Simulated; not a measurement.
Fe(PH3)2(CO)3 (C3H6FeO3P2), relaxed as a triplet with UKS r2SCAN-D4/def2-SVP, starting from the r2SCAN-D4/def2-SVP geometry of the neutral singlet. Force threshold 0.02 eV/Å.

At r2SCAN-D4/def2-SVP a singlet of charge 0 lies 1.39 eV below the triplet, each at its own geometry.

Start:

Cartesian coordinates in Å:
```
Fe 0.001 0.003 -0.001
P 0.211 -1.675 -1.364
H 0.385 -1.435 -2.756
H -0.837 -2.632 -1.465
H 1.288 -2.589 -1.192
P -0.207 1.674 1.371
H -1.442 1.875 2.049
H -0.031 3.002 0.894
H 0.650 1.762 2.503
C -1.356 0.612 -0.956
O -2.249 1.011 -1.583
C 1.647 0.520 -0.387
O 2.729 0.858 -0.642
C -0.294 -1.122 1.328
O -0.493 -1.864 2.201
```

Question: Estimate the energy that the relaxation releases and the steps that it takes.

Answer: 1.42 eV, in 32 steps; 7.5 min on 4 threads of Arm Neoverse N1 on a shared host. No frequencies were taken in this run, so the end may be a saddle point.

Question: Does the start keep its bonding?

Answer: By distances, no bond broke or formed. The bond that changes most is Fe1–P2, from 2.17 to 2.90 Å (atoms count from 1).

Question: Predict the relaxed structure.

Answer: 
```xyz
15

Fe    0.047    0.240    0.060
P     0.533   -2.063   -1.637
H     0.883   -2.762   -2.845
H    -0.580   -2.905   -1.345
H     1.444   -2.811   -0.834
P    -0.025    1.743    1.732
H    -1.171    1.846    2.574
H     0.103    3.137    1.463
H     0.929    1.715    2.794
C    -1.362    0.837   -0.861
O    -2.276    1.224   -1.456
C     1.401    1.064   -0.866
O     2.198    1.650   -1.459
C    -0.761   -1.081    1.021
O    -1.365   -1.834    1.659
```
Bond lengths: 3 × C–O 1.15 to 1.16 Å; 3 × C–Fe 1.79 to 1.84 Å; 2 × Fe–P 2.25 to 2.90 Å; 6 × H–P 1.43 to 1.44 Å.
